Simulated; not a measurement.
Reaction (hydrogenolysis of the Sb–O bond): `[CH3][Sb]([CH3])[OH]` + H₂ → `[CH3][SbH][CH3]` + H₂O

Calculated with an electronic-structure code (gas phase, PBE0-D4/def2-TZVP geometries, no zero-point term in ΔE). CCSD(T)/CBS is the MP2 limit (def2-TZVPP, def2-QZVPP) plus CCSD(T) − MP2 in def2-TZVPP, frozen cores. This one scheme is used for every species. Functionals use def2-TZVPP. B3LYP here is the variant with VWN-RPA as its local correlation; programs differ in this. Elements past krypton have def2 core potentials. For Sb outer-core shells are correlated without core-valence functions, which leaves a few kJ/mol of doubt a bond. Each species was taken in one conformer, which may not be the lowest.

```tsv
level	ΔE (kJ/mol)	difference from CCSD(T)/CBS
r2SCAN-D4	5.3	3.9
PBE0-D4	-7.6	-9.0
B3LYP-D4	1.9	0.5
ωB97M-V	-1.0	-2.4
B2PLYP	-0.5	-1.9
PBE	-1.4	-2.8
r2SCAN	4.4	3.0
PBE0	-10.5	-11.9
B3LYP	-3.6	-5.0
HF/def2-TZVPP	-20.0	-21.4
MP2/def2-TZVPP	0.3	-1.1
SCS-MP2/def2-TZVPP	-0.5	-1.9
CCSD/def2-TZVPP	-10.9	-12.3
HF/def2-QZVPP	-17.1	-18.5
MP2/CBS(def2)	7.8	6.4
CCSD/CBS(def2)	-3.5	-4.9
CCSD(T)/CBS	1.4	0
```

Largest T1 diagnostic among the species: 0.013.

From PBE to PBE0 (25 % exact exchange), in def2-TZVPP and without D4, ΔE moves by −9.1 kJ/mol. In def2-TZVPP, CCSD(T) changes the Hartree–Fock value by +14.0 kJ/mol (the triples alone add +4.9 kJ/mol) and MP2 changes it by +20.4 kJ/mol.

CCSD(T)/CBS has its own doubt, a few kJ/mol and more with outer-core shells, so smaller differences from it don't rank the levels.

Wall-clock times of runs on species here (2 to 11 atoms): B97M-V/def2-TZVPP single point (3 runs), 0.15 to 5.5 s each on 2 threads; PBE0-D4/def2-TZVPP single point (4 runs), 0.05 to 2.6 s each on 2 to 4 threads; wB97M-V/def2-TZVPP single point (4 runs), 0.15 to 9 s each on 2 to 4 threads; CCSD(T)/def2-TZVPP single point (4 runs), 0.1 s to 2.6 min each on 2 to 4 threads. The processor was Arm Neoverse V2 (where recorded). Some hosts were shared with other jobs. The program was a development build.
